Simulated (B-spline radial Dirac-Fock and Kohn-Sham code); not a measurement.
# What relativity does to the binding energies of Fm⁶⁵⁺

System: the Fm⁶⁵⁺ ion in the configuration [Ar] 3d10 4s2 4p5.

Both columns are ΔSCF binding energies of the configuration average from a B-spline atomic structure program: non-relativistic Hartree-Fock with a point nucleus, and Dirac-Fock with a finite nucleus and the Coulomb interaction alone, averaged over the two j levels with weights 2j+1.

```
shell  Hartree-Fock (eV)  Dirac-Fock (eV)  shift (eV)  shift (%)
   1s           124164.7         147055.1   +22890.33     +18.44
   2s            25343.0          31834.5    +6491.48     +25.61
   3s             9360.9          11162.2    +1801.28     +19.24
   3d             8495.1           8524.9      +29.81      +0.35
   4s             4703.9           5361.7     +657.74     +13.98
   4p             4554.1           4840.8     +286.68      +6.29
```

Relativity binds 1s, 2s, 3s, 3d, 4s, 4p more strongly, among those listed most of all 2s in relative terms.

Values without a named source are computed, but for edge energies of neutral atoms, which are taken from tables.
